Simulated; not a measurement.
Values are calculated unless marked as measured or tabulated.
All-electron atom: H I in 1s1.

Level of theory: scalar-relativistic Kohn-Sham, exchange-only LDA, spin-unpolarised, spherical densities, finite nucleus; Gaussian nuclear charge, rms radius 0.8783 fm; without spin polarisation the odd electron is poorly described (a radial shooting solver on a logarithmic mesh with Libxc functionals).

Energy parts (Ry):
part                energy
total             -0.81308
kinetic            0.81310
electron-nucleus  -1.80019
Hartree            0.54985
exchange          -0.37584

Orbitals (lengths in bohr, moments of r in powers of bohr; <r^-3> diverges for s and p1/2; r(max) is where P^2 peaks):
| orbital | occ. | eigenvalue (Ry) | r(max) | <r> | <r^-3> | <r^2> |
|---|---|---|---|---|---|---|
| 1s | 1 | -0.38850 | 1.071 | 1.728 | - | 4.105 |

The highest occupied level is 1s at -5.286 eV. Summed over all electrons, <r^2> = 4.105 bohr^2, which gives a Langevin (diamagnetic) susceptibility term of -3.25 x 10^-6 cm^3/mol.

Run time: the run behind this took 0.03 s on one thread (processor not recorded).
